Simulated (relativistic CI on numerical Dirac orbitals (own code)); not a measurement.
# Ra⁵⁸⁺: sensitivity of the levels to the model

Base calculation: Dirac-Coulomb-Breit CI, orbitals from a KLI potential per configuration, model QED, unscaled Slater integrals.

CI space (outside the closed core [Ar]): 3d¹⁰4s², 3d¹⁰4s4p, 3d¹⁰4p², 3d¹⁰4s4d, 3d¹⁰4s4f, 3d¹⁰4d², 3d¹⁰4p4d, 3d¹⁰4f², 3d¹⁰4p4f, 3d¹⁰4d4f, 3d¹⁰4s5s, 3d¹⁰4s5p, 3d¹⁰4s5d, 3d¹⁰4s5f, 3d¹⁰4s5g, 3d¹⁰4s6s, 3d¹⁰4s6p, 3d¹⁰4s6d, 3d¹⁰4s6f, 3d⁹4s²4p, 3d¹⁰4s7s, 3d⁹4s²4d, 3d⁹4s²4f, 3d⁹4s²5s, 3d⁹4s²5p, 3d⁹4s²5d. Double excitations out of closed p, d and f shells are left out; levels of such configurations are missing from the list, as are those of other unlisted configurations, and high levels can miss mixing partners. These lack a partner that the ground configuration has and come out too high: 3d⁹4s²4p, 3d⁹4s²4d, 3d⁹4s²4f, 3d⁹4s²5s, 3d⁹4s²5p.

The lowest level and the first level of each name with at least 55 % of one term (blank where a level has no safe partner in the second run):

```csv
Level,Base (eV),Shift (eV)
3d¹⁰4s² ¹S0,0.000,0.000
3d¹⁰4s4p ³P°0,119.788,-2.016
3d¹⁰4s4p ³P°1,129.849,-1.359
3d¹⁰4p² ³P0,273.415,-2.558
3d¹⁰4s4p ³P°2,371.628,-1.972
3d¹⁰4s4p ¹P°1,393.700,-0.173
3d¹⁰4p² ³P1,516.443,-1.930
3d¹⁰4p² ¹D2,518.100,+2.406
3d¹⁰4s4d ³D1,580.873,-1.990
3d¹⁰4s4d ³D2,586.993,-3.017
3d¹⁰4s4d ³D3,632.849,-1.896
3d¹⁰4s4d ¹D2,643.783,-2.441
3d¹⁰4p4d ³F°2,706.861,-1.854
3d¹⁰4p² ³P2,772.320,-3.070
3d¹⁰4p² ¹S0,783.072,-1.055
3d¹⁰4s4f ³F°2,849.937,-2.537
3d¹⁰4s4f ³F°3,850.554,-0.812
3d¹⁰4s4f ³F°4,864.084,-1.756
3d¹⁰4s4f ¹F°3,870.056,-2.380
3d¹⁰4p4d ³P°0,972.520,-1.968
3d¹⁰4p4d ³P°1,974.220,-1.935
3d¹⁰4p4f ³G3,982.325,-2.204
```

At this charge energies of transitions that change n are usually good to better than 1 %, and those within a shell (Δn = 0) to a few per cent.

(1) One thing was changed in a second run, which moved the levels as shown. Which?
A. valence Slater integrals scaled by 0.9
B. Breit term removed
C. non-relativistic limit
D. configuration mixing switched off
E. QED terms removed

## Answers

(1) D. Configuration mixing switched off. Without mixing, levels that were pushed by configurations of the same parity and J return to their single-configuration places.

LS names give the leading component of a level, which can be under half, so a name can repeat, a term be missing and a line seem to break the LS rules.

Cost: two timed runs behind this took 1.2 s of wall time each, on one thread of Intel Xeon 6975P-C (Granite Rapids). The hosts were shared with other jobs.
